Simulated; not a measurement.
Consider the ligand exchange at the Sn–C bond: `[CH3][Sn]([F])([F])[I]` + HI → `[F][Sn]([F])([I])[I]` + CH₄.

Program: an electronic-structure code. Geometries: PBE0-D4/def2-TZVP. ΔE: electronic, gas phase. CCSD(T)/CBS adds triple-zeta CCSD(T) − MP2 to the extrapolated MP2 energy (def2 sets, frozen cores). This one scheme is used for every species. Functionals use def2-TZVPP. Elements past krypton have def2 core potentials. For I, Sn outer-core shells are correlated without core-valence functions, which leaves a few kJ/mol of doubt a bond.

`[CH3][Sn]([F])([F])[I]`:

```xyz
8

C    -0.481   -0.928    0.684
Sn    0.376    0.606   -0.488
F     2.175    0.910    0.071
F     0.597   -0.006   -2.282
I    -0.811    2.962   -0.609
H    -0.537   -0.592    1.718
H     0.159   -1.805    0.603
H    -1.477   -1.147    0.303
```

HI:

```xyz
2

I     0.506    0.106   -0.617
H    -0.506   -0.106    0.617
```

`[F][Sn]([F])([I])[I]`:

```xyz
5

F    -1.660    0.677    0.754
Sn   -0.013    0.032    0.065
F     1.212    0.410    1.465
I    -0.181   -2.573   -0.238
I     0.642    1.454   -2.046
```

CH₄:

Cartesian coordinates in Å:
```
C 0.000 0.000 0.000
H -0.892 0.377 -0.499
H 0.886 0.428 -0.469
H 0.032 -1.086 -0.085
H -0.026 0.282 1.052
```

| level | ΔE (kJ/mol) |
| --- | --- |
| ωB97M-V | -101.2 |
| revPBE | -104.3 |
| CCSD(T)/def2-SVP | -105.4 |
| SCS-MP2/def2-QZVPP | -106.9 |

Question: What does CCSD(T)/CBS give? (An estimate is asked.)

Answer: The calculation gave: -106.2 kJ/mol. The listed levels differ from it by 5.0, 1.9, 0.8, -0.7 kJ/mol.

Largest T1 diagnostic among the species: 0.012.

In def2-TZVPP, CCSD(T) changes the Hartree–Fock value by +16.4 kJ/mol (the triples alone add −0.3 kJ/mol) and MP2 changes it by +8.4 kJ/mol. The D4 term adds −3.8 kJ/mol with B3LYP and −2.0 kJ/mol with PBE0; it sums over pairs of atoms, weighted by their polarisabilities, and B3LYP, whose exchange is more repulsive, gets the larger term. Leaving LDA and LC-ωPBE aside and taking each functional with its dispersion term where it has one, the values, not all of them listed here, spread over 12.2 kJ/mol, from BHLYP-D4 to ωB97X-V. LDA lies +6.7 kJ/mol from PBE without D4.

B3LYP here is the variant with VWN-RPA as its local correlation; programs differ in this.

CCSD(T)/CBS has its own doubt, a few kJ/mol and more with outer-core shells, so smaller differences from it don't rank the levels.

Wall-clock times of runs on species here (2 to 8 atoms): PBE0-D4/def2-TZVPP single point (4 runs), 0.25 to 3.1 s each on 2 to 4 threads; LC-wPBE/def2-TZVPP single point, 2.4 s on 4 threads; CCSD(T)/def2-QZVPP single point (2 runs), 2.6 to 4.8 s each on 2 threads; wB97M-V/def2-TZVPP single point (4 runs), 0.9 to 12 s each on 2 to 4 threads; MP2/def2-QZVPP single point (2 runs), 12 to 16 s each on 4 threads; CCSD(T)/def2-TZVPP single point (4 runs), 0.55 s to 5.3 min each on 2 to 4 threads. The processor was Arm Neoverse V2 (where recorded). Some hosts were shared with other jobs. The program was a development build.
